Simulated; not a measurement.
All-electron atom: I+ in [Kr] 4d10 5s2 5p4.

All-electron calculation, scalar-relativistic Kohn-Sham, revPBE, spin-unpolarised, spherical densities, point nucleus. Program: a radial shooting solver on a logarithmic mesh with Libxc functionals.

Energy parts (eV):
total: -193642.684
kinetic: 203265.672
electron-nucleus: -468058.478
Hartree: 76074.573
exchange-correlation: -4924.451

Orbitals (lengths in bohr, moments of r in powers of bohr):
orbital  occ.  eigenvalue (eV)      <r>   <1/r>      <r^4>
1s          2        -32995.93  0.02722   56.84  2.641e-06
2s          2        -5106.102   0.1172   13.02  0.0004501
2p          6        -4583.402   0.1025   12.46  0.0003256
3s          2        -1038.262   0.3140   4.669    0.01931
3p          6        -868.9184   0.3121   4.438    0.02029
3d         10        -615.5236   0.2886   4.200    0.01773
4s          2        -190.1746   0.7399   1.886     0.5627
4p          6        -137.1249   0.7918   1.727     0.7771
4d         10         -59.7839   0.9200   1.442      1.687
5s          2         -26.1923    1.923  0.6769      26.30
5p          4         -15.3067    2.323  0.5534      60.14

The highest occupied level is 5p at -15.307 eV. The density falls to 0.001 e/bohr^3 at r = 4.19 bohr. For comparison, the ionisation energy in NIST's Atomic Spectra Database is 19.131 eV (measured). In exact Kohn-Sham theory the highest level is minus the ionisation energy, but local and semilocal functionals leave it too shallow, through self-interaction and a potential that decays too fast; potentials with the right tail come closer.

Beside tabulated values, note that spin-unpolarised runs miss the spin-polarisation part of the exchange energy of open shells.

The calculation behind this needed 0.13 s of wall time on one thread (processor not recorded).
